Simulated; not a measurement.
Reactions of `[Cl][AlH][GeH3]`.

Calculated with an electronic-structure code (gas phase, PBE0-D4/def2-TZVP geometries, no zero-point term in ΔE). CCSD(T)/CBS is the MP2 limit (def2-TZVPP, def2-QZVPP) plus CCSD(T) − MP2 in def2-TZVPP, frozen cores. This one scheme is used for every species. DFT in def2-TZVPP. For Ga, Ge outer-core shells are correlated without core-valence functions, which leaves a few kJ/mol of doubt a bond. Scalar relativity is left out up to krypton. Each species was taken in one conformer, which may not be the lowest. Close contacts that the SMILES don't draw, and that count in the energies: Cl···B 2.15 Å in `BC(F)Cl`; Cl···B 2.11 Å in `B[C](F)(Cl)[GeH3]`.

```json
{"reaction": "`[Cl][AlH][GeH3]` + `BC(F)Cl` → `B[C](F)(Cl)[GeH3]` + `[AlH2][Cl]`", "CCSD(T)/CBS(def2) (eV)": "0.53"}
{"reaction": "`[Cl][AlH][GeH3]` + `O=C=[N][GaH][Cl]` → `[AlH2][GeH3]` + `O=C=[N][Ga]([Cl])[Cl]`", "CCSD(T)/CBS(def2) (eV)": "0.74"}
{"reaction": "`[Cl][AlH][GeH3]` + `N[Si]1(F)C=N1` → `[F][Al]([Cl])[GeH3]` + `N[SiH]1C=N1`", "CCSD(T)/CBS(def2) (eV)": "-0.56"}
{"reaction": "`[Cl][AlH][GeH3]` + `[SiH3]OBS` → `SB[O][AlH][Cl]` + `[SiH3][GeH3]`", "CCSD(T)/CBS(def2) (eV)": "-0.53"}
{"reaction": "`[Cl][AlH][GeH3]` + `O[SiH](O)O` → `O[SiH](O)[O][GeH3]` + `[AlH2][Cl]`", "CCSD(T)/CBS(def2) (eV)": "?"}
{"reaction": "`[Cl][AlH][GeH3]` + `BC` → `B[CH2][AlH][GeH3]` + HCl", "CCSD(T)/CBS(def2) (eV)": "1.36"}
{"reaction": "`[Cl][AlH][GeH3]` + `CSCF` → `F[CH2][GeH3]` + `C[S][AlH][Cl]`", "CCSD(T)/CBS(def2) (eV)": "-0.85"}
{"reaction": "`[Cl][AlH][GeH3]` + `OC#C[SiH3]` → `[SiH3]C#C[O][GeH3]` + `[AlH2][Cl]`", "CCSD(T)/CBS(def2) (eV)": "?"}
{"reaction": "`[Cl][AlH][GeH3]` + `CC[SiH]` → `[CH3][GeH2][AlH][Cl]` + `C[SiH]`", "CCSD(T)/CBS(def2) (eV)": "?"}
```

Fill in the missing values. (Best estimate.)

The calculation gave: `[Cl][AlH][GeH3]` + `O[SiH](O)O` → `O[SiH](O)[O][GeH3]` + `[AlH2][Cl]`: -0.05 eV; `[Cl][AlH][GeH3]` + `OC#C[SiH3]` → `[SiH3]C#C[O][GeH3]` + `[AlH2][Cl]`: -0.11 eV; `[Cl][AlH][GeH3]` + `CC[SiH]` → `[CH3][GeH2][AlH][Cl]` + `C[SiH]`: -0.41 eV.

Largest T1 diagnostic: 0.015, for `O=C=[N][GaH][Cl]`.

Wall times of runs on species here (2 to 12 atoms): PBE0-D4/def2-TZVPP single point (26 runs), 0.2 to 8.5 s each on 2 to 4 threads; MP2/def2-QZVPP single point (22 runs), 5.5 to 34 s each on 2 to 4 threads, plus one NVIDIA H100 GPU for one of the runs; PBE0-D4/def2-TZVP relaxation (26 runs), 0.65 to 79 s each on 2 to 4 threads, plus one NVIDIA H100 GPU for 2 of the runs; PBE0-D4/def2-TZVP vibrational analysis (21 runs), 1.5 s to 3.2 min each on 2 to 4 threads, plus one NVIDIA H100 GPU for one of the runs. They ran on various AMD EPYC, Arm Neoverse and Intel Xeon processors (where recorded). Some hosts and some GPUs were shared with other jobs. The program was a development build.
